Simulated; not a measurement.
C₄H₅, doublet (typed; the unrestricted solution is spin-contaminated), geometry from GFN2-xTB.

Here is a job for the program.
Input:
```yaml
crystal:
  periodic: [false, false, false]
  atoms:
    - {symbol: C, position_ang: [-0.00487805, -0.07714410, 0.26394931]}
    - {symbol: C, position_ang: [0.19855614, -0.71836459, -0.91636831]}
    - {symbol: C, position_ang: [-0.06383047, 0.73604089, -0.99191477]}
    - {symbol: C, position_ang: [-0.10307189, -0.06938417, 1.60220965]}
    - {symbol: H, position_ang: [0.40079764, -1.59828163, -1.47223199]}
    - {symbol: H, position_ang: [0.74883323, 1.41662743, -1.23105220]}
    - {symbol: H, position_ang: [-1.02322444, 1.09027825, -1.35918325]}
    - {symbol: H, position_ang: [0.02216024, -0.97349051, 2.17299880]}
    - {symbol: H, position_ang: [-0.30922107, 0.83797828, 2.14221335]}
basis:
  gaussian:
    orbitals: cc-pVDZ
hamiltonian:
  xc: hf
magnetization: {spin_polarized: true, initial_magnetization: 1}
```

**Question.** What is the computed number of basis functions (HF/cc-pVDZ run with an electronic-structure code)?

**Answer.** 81

**Question.** What total energy does HF/cc-pVDZ give?

**Answer.** -154.274671 Ha

**Question.** Predict the <S^2> from HF/cc-pVDZ.

**Answer.** 0.940
